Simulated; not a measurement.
Po XXII, configuration [Kr] 4d10 4f14 5s2 5p1. Method: Dirac Kohn-Sham, BLYP, spin-unpolarised, spherical densities, finite nucleus; open shells fill j = l - 1/2 first; Fermi nuclear charge, rms radius 5.5628 fm; computed with a radial shooting solver on a logarithmic mesh with Libxc functionals.

Spin-orbit splittings of the eigenvalues, e(l+1/2) - e(l-1/2), with zeta = 2 splitting/(2l+1) and mean radii in bohr:

shell  occ.  splitting (eV)  zeta (eV)  <r> j=l-1/2  <r> j=l+1/2
2p        6            2458       1639      0.05289      0.06206
3p        6           553.3      368.9       0.1585       0.1752
3d       10           117.1      46.83       0.1519       0.1569
4p        6           139.0      92.66       0.3682       0.4020
4d       10           26.27      10.51       0.4026       0.4129
4f       14           6.377      1.822       0.4102       0.4152
5p        1           37.70      25.13       0.7681       0.8218

Timing: the run behind this took 0.11 s (wall time) on one thread (processor not recorded).
